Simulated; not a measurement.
Reactions of CH₈AlGaOSi (`[CH3][AlH][O][SiH2][GaH2]`).

Isolated molecules relaxed with PBE0-D4/def2-TZVP; ΔE leaves out vibrations. CBS: MP2 limit from def2 TZ/QZ plus the TZ coupled-cluster correction, frozen cores. This one scheme is used for every species. For Ga, Ge outer-core shells are correlated without core-valence functions, which leaves a few kJ/mol of doubt a bond. Scalar relativity is left out up to krypton. Each species was taken in one conformer, which may not be the lowest. Close contacts that the SMILES don't draw, and that count in the energies: Ga···O 2.19 Å in `OP[SiH2][GaH2]`.

```tsv
reaction	CCSD(T)/CBS(def2) (kJ/mol)
`[CH3][AlH][O][SiH2][GaH2]` + `O[SiH2]PO` → `OP[SiH2][GaH2]` + `[CH3][AlH][O][SiH2]O`	-77
`[CH3][AlH][O][SiH2][GaH2]` + SiH₄ → `[CH3][AlH][O][SiH2][SiH3]` + `[GaH3]`	14
`[CH3][AlH][O][SiH2][GaH2]` + `NB1CS1` → `[GaH2][NH]B1CS1` + `[CH3][AlH][O][SiH3]`	-55
`[CH3][AlH][O][SiH2][GaH2]` + CH₃NH₂ → `CN[SiH2][GaH2]` + `[CH3][AlH][OH]`	?
`[CH3][AlH][O][SiH2][GaH2]` + `BNC` → `CN[SiH2][GaH2]` + `B[O][AlH][CH3]`	73
`[CH3][AlH][O][SiH2][GaH2]` + H–F → `F[SiH2][GaH2]` + `[CH3][AlH][OH]`	?
`[CH3][AlH][O][SiH2][GaH2]` + CH₄ → `[CH3][AlH][O][SiH2]C` + `[GaH3]`	10
`[CH3][AlH][O][SiH2][GaH2]` + `C=N` → `C=[N][GaH2]` + `[CH3][AlH][O][SiH3]`	-26
`[CH3][AlH][O][SiH2][GaH2]` + H₂ → `[SiH3][GaH2]` + `[CH3][AlH][OH]`	78
`[CH3][AlH][O][SiH2][GaH2]` + `O[CH2][GeH3]` → `[GaH2][CH2][GeH3]` + `[CH3][AlH][O][SiH2]O`	?
```

(1) Fill in the missing values. (Best estimate.)

Largest T1 diagnostic: 0.017, for `C=[N][GaH2]`.

Results:

(1) Computed: `[CH3][AlH][O][SiH2][GaH2]` + CH₃NH₂ → `CN[SiH2][GaH2]` + `[CH3][AlH][OH]`: +56.8 kJ/mol; `[CH3][AlH][O][SiH2][GaH2]` + H–F → `F[SiH2][GaH2]` + `[CH3][AlH][OH]`: -17.3 kJ/mol; `[CH3][AlH][O][SiH2][GaH2]` + `O[CH2][GeH3]` → `[GaH2][CH2][GeH3]` + `[CH3][AlH][O][SiH2]O`: -225.1 kJ/mol.

Wall-clock times of runs on species here (2 to 14 atoms): PBE0-D4/def2-TZVP relaxation (25 runs), 0.15 s to 2.5 min each on 2 to 4 threads, plus one NVIDIA H100 GPU for 4 of the runs; PBE0-D4/def2-TZVP vibrational analysis (23 runs), 0.15 s to 3.6 min each on 2 to 4 threads, plus one NVIDIA H100 GPU for 4 of the runs. They ran on various AMD EPYC, Arm Neoverse and Intel Xeon processors (where recorded). Some hosts and some GPUs were shared, and the program was a development build.
